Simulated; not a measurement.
`CN1BC1F` → `FC1BN1` + `[CH2]` (triplet) at 400 K and 1 bar (formal loss of a carbene).

Calculated with an electronic-structure code (gas phase, PBE0-D4/def2-TZVP geometries, no zero-point term in ΔE). CBS: MP2 limit from def2 TZ/QZ plus the TZ coupled-cluster correction, frozen cores. This one scheme is used for every species. Triplets are unrestricted, without spin–orbit coupling.

```
          species  CCSD(T)/CBS energy (Eh)  H − E (kJ/mol)  S (J/(mol·K))
        `CN1BC1F`               -258.36641           224.5          335.5
         `FC1BN1`               -219.10976           143.4          292.1
`[CH2]` (triplet)                -39.09499            59.0          205.7
```

H − E and S are ideal-gas, rigid-rotor, harmonic terms from PBE0-D4/def2-TZVP, for one conformer and one mirror image of each species, with the whole ground term of open shells counted as degenerate. 1 Eh = 2625.50 kJ/mol, R = 8.31446 J/(mol·K).

Problem. By hand: ΔE, ΔH, ΔS and ΔG.

Solution. ΔE = (-219.10976) + (-39.09499) − (-258.36641) = 0.16166 Eh = 424.4 kJ/mol. Δ(H − E) = 143.4 + 59.0 − 224.5 = -22.1, so ΔH = 402.3 kJ/mol. ΔS = 292.1 + 205.7 − 335.5 = 162.3 J/(mol·K). ΔG = 402.3 − 400 × (162.3)/1000 = 337.4 kJ/mol.

Problem. By hand: the equilibrium constant, and the temperature at which ΔG would vanish if ΔH and ΔS stayed fixed.

Solution. log₁₀ K = −ΔG/(RT ln 10) = -44.1. ΔG = 0 at ΔH/ΔS = 2479 K.

The number of gas molecules changes by +1, which sets the sign of ΔS. A doubt of 5 kJ/mol in ΔE shifts log₁₀ K by 0.7 here. Other conformers and mirror images would add mixing entropy, several J/(mol·K) or more a flexible species. A triplet takes part, so the spin changes. These are equilibria of isolated gas molecules and say nothing of rates. Largest T1 diagnostic: 0.014 (customary marks: 0.02 for closed shells, 0.045 for open ones).

Wall times of runs on species here (3 to 10 atoms): PBE0-D4/def2-TZVP relaxation (3 runs), 2.4 to 82 s each; PBE0-D4/def2-TZVP vibrational analysis (3 runs), 1.9 s to 9.2 min each. They ran on 2 threads of various AMD EPYC and Arm Neoverse processors. The hosts were shared, and the program was a development build.
